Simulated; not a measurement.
Computed with an electronic-structure code on PBE0-D4/def2-TZVP structures; ΔE is electronic, products minus reactants. CCSD(T)/CBS adds triple-zeta CCSD(T) − MP2 to the extrapolated MP2 energy (def2 sets, frozen cores). This one scheme is used for every species. Functionals use def2-TZVPP. B3LYP here is the variant with VWN-RPA as its local correlation; programs differ in this. For Ga outer-core shells are correlated without core-valence functions, which leaves a few kJ/mol of doubt a bond. Scalar relativity is left out up to krypton. One conformer a species, not always the lowest.

Consider the formal exchange of groups at a Ga–S bond: `[OH][Ga]([F])[SH]` + `[SiH3]OCCS` → `[OH][Ga]([F])[O][SiH3]` + `SCCS`.

CCSD(T)/CBS gives -11.8 kJ/mol.

(1) Another level gave -5.3 kJ/mol. Which?
A. MP2/def2-TZVPP
B. B3LYP/def2-TZVPP
C. ωB97M-V/def2-TZVPP
D. CCSD(T)/def2-TZVPP

Largest T1 diagnostic among the species: 0.014.

Results:

(1) C. ωB97M-V -5.3, B3LYP -0.8, CCSD(T)/def2-TZVPP -13.0, MP2/def2-TZVPP -20.3 kJ/mol.

The D4 term adds −4.2 kJ/mol with B3LYP and −2.0 kJ/mol with PBE0; it sums over pairs of atoms, weighted by their polarisabilities, and B3LYP, whose exchange is more repulsive, gets the larger term. In def2-TZVPP, CCSD(T) changes the Hartree–Fock value by −9.3 kJ/mol (the triples alone add −0.9 kJ/mol) and MP2 changes it by −16.7 kJ/mol.

CCSD(T)/CBS has its own doubt, a few kJ/mol and more with outer-core shells, so smaller differences from it don't rank the levels.

Wall times of runs on species here (6 to 13 atoms): PBE0-D4/def2-TZVPP single point (4 runs), 3.1 to 6 s each on 2 to 4 threads; PBE0-D4/def2-TZVP vibrational analysis (2 runs), 1.8 to 4.7 min each on 4 threads. They ran on AMD EPYC 7R13 or Intel Xeon Platinum 8488C (where recorded). Some hosts were shared, so the times are rough. The program was a development build.
